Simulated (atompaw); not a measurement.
# An all-electron radial function and its pseudo partner (No (Z = 102))

Columns: radius, all-electron u(r) and pseudo u(r) of the 6p shell (level -40.75 eV) of nobelium in the configuration [Xe] 4f14 5d10 5f14 6s2 6p6 6d0 7s0 7p0; PBE, scalar-relativistic, PAW (atompaw) scheme, atompaw 4.2.0.5.

| r (bohr) | all-electron | pseudo |
| --- | --- | --- |
| 0.115 | -0.1919 | 0.0169 |
| 0.231 | 0.3352 | 0.0671 |
| 0.346 | -0.0662 | 0.1464 |
| 0.462 | -0.4559 | 0.2508 |
| 0.577 | -0.4240 | 0.3713 |
| 0.692 | -0.1318 | 0.5000 |
| 0.808 | 0.2234 | 0.6285 |
| 0.923 | 0.5252 | 0.7445 |
| 1.038 | 0.7411 | 0.8400 |
| 1.154 | 0.8731 | 0.9081 |
| 1.269 | 0.9343 | 0.9430 |
| 1.385 | 0.9438 | 0.9449 |
| 1.500 | 0.9175 | 0.9175 |
| 1.615 | 0.8682 | 0.8682 |
| 1.731 | 0.8047 | 0.8047 |
| 1.846 | 0.7352 | 0.7352 |
| 1.962 | 0.6632 | 0.6632 |
| 2.077 | 0.5931 | 0.5931 |
| 2.192 | 0.5264 | 0.5264 |
| 2.308 | 0.4637 | 0.4637 |
| 2.423 | 0.4069 | 0.4069 |
| 2.538 | 0.3554 | 0.3554 |
| 2.654 | 0.3090 | 0.3090 |
| 2.769 | 0.2680 | 0.2680 |
| 2.885 | 0.2316 | 0.2316 |
| 3.000 | 0.1998 | 0.1998 |

Task: How many radial nodes do the two functions have?

Result: The all-electron 6p function has n − l − 1 = 4 (the table is too coarse to show those close to the nucleus); the pseudo-wave has 0, since the states of the same l below it are removed with the core.

Task: At about which radius was the pseudo-wave matched?

Result: 1.60 bohr, where the columns begin to agree (steps of 0.12 bohr).

Task: Where does each function peak?

Result: Outermost all-electron maximum near 1.39 bohr, pseudo maximum near 1.39 bohr (to the table’s step).

Task: Is the pseudo-wave norm-conserving?

Result: No, it belongs to a PAW set: the norm inside the radius is not constrained, and the difference is carried by the augmentation charge.

Run time: the atompaw run behind this needed 12 s on one thread (processor not recorded).
